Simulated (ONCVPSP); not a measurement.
# Scattering properties, ONCV potential for Ra

ONCVPSP 4.0.1 input, shortened (lines: element, Z, core and valence counts, functional; n l f; lmax; l rc ep ncon nbas qcut; lloc lpopt rc5 dvloc0; l nproj debl; icmod fcfact rcfact), LDA (Perdew-Wang 92), scalar-relativistic:

```
  Ra 88.00   13    4  -001012      upf
    1    0    2.00
    2    0    2.00
    2    1    6.00
    3    0    2.00
    3    1    6.00
    3    2   10.00
    4    0    2.00
    4    1    6.00
    4    2   10.00
    4    3   14.00
    5    0    2.00
    5    1    6.00
    5    2   10.00
    6    0    2.00
    6    1    6.00
    7    0    1.00
    7    1    1.00
    2
    0    2.80    0.00    4    8    3.20
    1    2.75    0.00    4    9    6.40
    2    2.85    0.32    3    6    3.90
    4    5    1.85    4.00
    0    2    2.50
    1    2    0.60
    2    2    3.00
    3    3.00    1.30
```

In the d channel the program set the typed energies aside and used 0.050, 3.050 Ha.

The phase is arctan(r·R′/R) of the radial function R(r), unwrapped; energies in Ha, scanned from -3 to 5 Ha. A pole is an energy at which the radial function vanishes at the test radius. The pseudo phase is shifted by a multiple of π to meet the all-electron one at the reference energy, and phase errors are pseudo minus all-electron; the curves can meet again beyond the range given. Levels narrower than the energy grid can be missing from the lists of poles.

```json
{"channel": "s", "radius (bohr)": "2.85", "reference energy (Ha)": "-0.15", "poles, all-electron": "-1.23, 2.08", "poles, pseudo": "-1.23, 1.84, 3.22", "unbroken range about the reference energy with phases within 0.05 rad": "below 2.0", "phase error 1 Ha above the reference energy (rad)": "-0.005"}
{"channel": "p", "radius (bohr)": "2.80", "reference energy (Ha)": "-0.06", "poles, all-electron": "-0.31, 3.27", "poles, pseudo": "-0.31, 3.18", "unbroken range about the reference energy with phases within 0.05 rad": "below 4.2", "phase error 1 Ha above the reference energy (rad)": "-0.004"}
{"channel": "d", "radius (bohr)": "2.90", "reference energy (Ha)": "0.05", "poles, all-electron": "-2.58, 0.79, 4.33", "poles, pseudo": "0.78, 4.23", "unbroken range about the reference energy with phases within 0.05 rad": "-2.6 to 2.0", "phase error 1 Ha above the reference energy (rad)": "-0.003"}
```

Phases in the d channel:

```csv
E (Ha),all-electron,pseudo
-2.98,1.395,-1.745
-2.54,-1.746,-1.764
-2.10,-1.788,-1.792
-1.66,-1.831,-1.833
-1.22,-1.904,-1.906
-0.78,-2.075,-2.079
-0.34,-2.845,-2.851
0.10,-4.311,-4.311
0.54,-4.629,-4.630
0.98,-4.764,-4.767
1.42,-4.894,-4.901
1.86,-5.200,-5.224
2.30,-6.887,-6.925
2.74,-7.573,-7.575
3.18,-7.719,-7.719
3.62,-7.787,-7.789
4.06,-7.831,-7.837
4.50,-7.868,-7.883
4.94,-7.905,-7.949
```

Timing: the ONCVPSP run behind this took 8.4 s on one thread (processor not recorded).
